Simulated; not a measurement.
Reactions of C₃H₁₀O₃Si₂, SMILES `C=C[SiH](O)O[SiH](C)O`.

Computed with an electronic-structure code on PBE0-D4/def2-TZVP structures; ΔE is electronic, products minus reactants. CBS: MP2 limit from def2 TZ/QZ plus the TZ coupled-cluster correction, frozen cores. This one scheme is used for every species. Functionals use def2-TZVPP. For Ge, Mg, Se outer-core shells are correlated without core-valence functions, which leaves a few kJ/mol of doubt a bond. Scalar relativity is left out up to krypton. One conformer a species, not always the lowest.

```csv
reaction,B2PLYP (kcal/mol),MP2/CBS(def2) (kcal/mol),CCSD(T)/CBS(def2) (kcal/mol)
`C=C[Si@@H](O)O[Si@@H](C)O` + CH₃NH₂ → `CN[SiH](C)O` + `C=C[SiH](O)O`,15.6,15.2,15.7
`C=C[Si@@H](O)O[Si@@H](C)O` + H₂S → `C[SiH](O)S` + `C=C[SiH](O)O`,14.8,13.9,14.9
`C=C[Si@@H](O)O[Si@@H](C)O` + H₂O → `C[SiH](O)O[SiH](O)O` + ethylene,-28.9,-26.8,-27.0
`C=C[Si@@H](O)O[Si@@H](C)O` + HCl → `C[SiH](O)Cl` + `C=C[SiH](O)O`,4.4,3.9,5.1
`C=C[Si@@H](O)O[Si@@H](C)O` + `O[SiH2]S` → `C=C[SiH](O)S[SiH2]O` + `C[SiH](O)O`,14.1,11.1,12.6
`C=C[Si@@H](O)O[Si@@H](C)O` + H–F → `C[SiH](O)F` + `C=C[SiH](O)O`,-7.6,-5.0,-5.2
`C=C[Si@@H](O)O[Si@@H](C)O` → `C=C[SiH](O)O` + `C[Si]O`,74.2,80.1,76.5
`C=C[Si@@H](O)O[Si@@H](C)O` + `C[O][Mg][OH]` → `C[O][Mg][O]C` + `C=C[SiH](O)O[SiH2]O`,25.5,28.6,26.9
`C=C[Si@@H](O)O[Si@@H](C)O` + `C=C1C=C1O` → `C=C1C=C1OC` + `C=C[SiH](O)O[SiH2]O`,22.0,24.0,23.0
`C=C[Si@@H](O)O[Si@@H](C)O` + `[GeH3][SeH]` → `C=C[Se][GeH3]` + `C[SiH](O)O[SiH2]O`,11.0,10.1,11.4
```

Largest T1 diagnostic: 0.014, for `C[Si]O`.

Wall times of runs on species here (2 to 18 atoms): PBE0-D4/def2-TZVPP single point (25 runs), 0.15 to 7 s each on 2 to 4 threads, plus one NVIDIA H100 GPU for 5 of the runs; PBE0-D4/def2-TZVP vibrational analysis (19 runs), 0.8 s to 3.7 min each on 2 to 4 threads. They ran on various AMD EPYC and Arm Neoverse processors (where recorded). Some hosts and some GPUs were shared with other jobs. The program was a development build.
